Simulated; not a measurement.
Ds, 110 electrons, occupied as [Rn] 5f14 6d9 7s1 (a chosen configuration; the ground configuration is not known).

Method: scalar-relativistic Kohn-Sham, LDA (Slater exchange, Perdew-Wang correlation), spin-polarised, spherical densities, finite nucleus; open shells are filled with parallel spins first (spin-orbit coupling, left out, can overturn this in heavy ions); Fermi nuclear charge, rms radius 6.05 fm (estimated from 0.836 A^(1/3) + 0.57 fm); computed with a radial shooting solver on a logarithmic mesh with Libxc functionals.

Energy parts (eV):
part                       energy
total                 -1215076.88
kinetic                1582353.65
electron-nucleus      -3216053.01
Hartree                 435997.13
exchange-correlation    -17374.66

Orbitals (lengths in bohr, moments of r in powers of bohr; <r^-3> diverges for s and p1/2; r(max) is where P^2 peaks):
1s up: occ. 1; eigenvalue (eV) -182787.0; r(max) 0.005542; <1/r> 178.3
1s down: occ. 1; eigenvalue (eV) -182787.0; r(max) 0.005542; <1/r> 178.3
2s up: occ. 1; eigenvalue (eV) -36871.85; r(max) 0.03558; <1/r> 42.13
2s down: occ. 1; eigenvalue (eV) -36871.82; r(max) 0.03558; <1/r> 42.13
2p up: occ. 3; eigenvalue (eV) -28082.83; r(max) 0.03265; <r^-3> 106300; <1/r> 30.60
2p down: occ. 3; eigenvalue (eV) -28082.80; r(max) 0.03265; <r^-3> 106300; <1/r> 30.60
3s up: occ. 1; eigenvalue (eV) -9824.979; r(max) 0.1027; <1/r> 15.09
3s down: occ. 1; eigenvalue (eV) -9824.958; r(max) 0.1027; <1/r> 15.09
3p up: occ. 3; eigenvalue (eV) -7473.618; r(max) 0.1106; <r^-3> 27750; <1/r> 11.96
3p down: occ. 3; eigenvalue (eV) -7473.597; r(max) 0.1106; <r^-3> 27750; <1/r> 11.96
3d up: occ. 5; eigenvalue (eV) -5986.043; r(max) 0.09151; <r^-3> 2504; <1/r> 10.80
3d down: occ. 5; eigenvalue (eV) -5986.014; r(max) 0.09151; <r^-3> 2504; <1/r> 10.80
4s up: occ. 1; eigenvalue (eV) -2769.467; r(max) 0.2275; <1/r> 6.605
4s down: occ. 1; eigenvalue (eV) -2769.432; r(max) 0.2275; <1/r> 6.605
4p up: occ. 3; eigenvalue (eV) -2007.879; r(max) 0.2533; <r^-3> 7986; <1/r> 5.421
4p down: occ. 3; eigenvalue (eV) -2007.844; r(max) 0.2533; <r^-3> 7986; <1/r> 5.421
4d up: occ. 5; eigenvalue (eV) -1441.932; r(max) 0.2559; <r^-3> 677.8; <1/r> 4.856
4d down: occ. 5; eigenvalue (eV) -1441.893; r(max) 0.2559; <r^-3> 677.8; <1/r> 4.856
4f up: occ. 7; eigenvalue (eV) -907.9190; r(max) 0.2158; <r^-3> 158.9; <1/r> 4.502
4f down: occ. 7; eigenvalue (eV) -907.8819; r(max) 0.2158; <r^-3> 158.9; <1/r> 4.502
5s up: occ. 1; eigenvalue (eV) -699.7643; r(max) 0.4543; <1/r> 3.125
5s down: occ. 1; eigenvalue (eV) -699.6952; r(max) 0.4543; <1/r> 3.125
5p up: occ. 3; eigenvalue (eV) -446.9620; r(max) 0.5185; <r^-3> 2256; <1/r> 2.570
5p down: occ. 3; eigenvalue (eV) -446.8915; r(max) 0.5185; <r^-3> 2256; <1/r> 2.570
5d up: occ. 5; eigenvalue (eV) -242.7960; r(max) 0.5715; <r^-3> 167.3; <1/r> 2.188
5d down: occ. 5; eigenvalue (eV) -242.7136; r(max) 0.5715; <r^-3> 167.3; <1/r> 2.188
6s up: occ. 1; eigenvalue (eV) -118.6168; r(max) 0.9106; <1/r> 1.397
6s down: occ. 1; eigenvalue (eV) -118.3489; r(max) 0.9102; <1/r> 1.398
5f up: occ. 7; eigenvalue (eV) -55.8930; r(max) 0.6400; <r^-3> 27.28; <1/r> 1.729
5f down: occ. 7; eigenvalue (eV) -55.7480; r(max) 0.6399; <r^-3> 27.32; <1/r> 1.731
6p up: occ. 3; eigenvalue (eV) -53.2150; r(max) 1.109; <r^-3> 421.5; <1/r> 1.067
6p down: occ. 3; eigenvalue (eV) -52.7319; r(max) 1.107; <r^-3> 424.4; <1/r> 1.070
7s up: occ. 1; eigenvalue (eV) -8.6143; r(max) 2.220; <1/r> 0.4813
7s down: occ. 0; eigenvalue (eV) -7.7738; r(max) 2.224; <1/r> 0.4761
6d up: occ. 5; eigenvalue (eV) -6.2974; r(max) 1.497; <r^-3> 14.97; <1/r> 0.6733
6d down: occ. 4; eigenvalue (eV) -5.5075; r(max) 1.490; <r^-3> 15.13; <1/r> 0.6746

The highest occupied level is 6d down at -5.508 eV. The configuration is held as typed, so some empty levels lie below it. The density falls to 0.001 e/bohr^3 at r = 4.43 bohr. The electron density at the nucleus is 3.346e+07 e/bohr^3 (large components only). The spin density at the nucleus is 1219 e/bohr^3 (1s 3, 2s -1, 3s 1, 4s 1, 5s -0, 6s -30, 7s 1245).

The calculation behind this took 0.32 s on one thread (processor not recorded).
